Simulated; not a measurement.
Reaction (germylene formation by 1,1-elimination): `[Cl][GaH][CH2][GeH3]` → `[CH3][GaH][Cl]` + `[GeH2]`

Calculated with an electronic-structure code (gas phase, PBE0-D4/def2-TZVP geometries, no zero-point term in ΔE). CCSD(T)/CBS is the MP2 limit (def2-TZVPP, def2-QZVPP) plus CCSD(T) − MP2 in def2-TZVPP, frozen cores. Functionals use def2-TZVPP. For Ga, Ge outer-core shells are correlated without core-valence functions, which leaves a few kJ/mol of doubt a bond. Scalar relativity is left out up to krypton. One conformer a species, not always the lowest.

CCSD(T)/CBS gives +39.8 kcal/mol.

(1) Another level gave +37.3 kcal/mol. Which?
A. CCSD/def2-TZVPP
B. LDA (SPW92)/def2-TZVPP
C. r2SCAN0/def2-TZVPP
D. BHLYP-D4/def2-TZVPP

Largest T1 diagnostic among the species: 0.012.

Answers

(1) D. BHLYP-D4 37.3, CCSD/def2-TZVPP 39.3, r2SCAN0 41.3, LDA (SPW92) 46.2 kcal/mol.

The D4 term adds +3.6 kcal/mol with B3LYP and +2.0 kcal/mol with PBE0; it sums over pairs of atoms, weighted by their polarisabilities, and B3LYP, whose exchange is more repulsive, gets the larger term. From BLYP to BHLYP (50 % exact exchange), in def2-TZVPP and without D4, ΔE moves by +6.9 kcal/mol.

CCSD(T)/CBS has its own doubt, a few kJ/mol and more with outer-core shells, so smaller differences from it don't rank the levels.

B3LYP here is the variant with VWN-RPA as its local correlation; programs differ in this.

Wall times of runs on species here (3 to 10 atoms): PBE0-D4/def2-TZVPP single point (3 runs), 0.55 to 5.5 s each; PBE0-D4/def2-TZVP vibrational analysis (3 runs), 3 s to 3.1 min each. They ran on 2 to 4 threads of Arm Neoverse V1 (where recorded). Some hosts were shared, so the times are rough. The program was a development build.
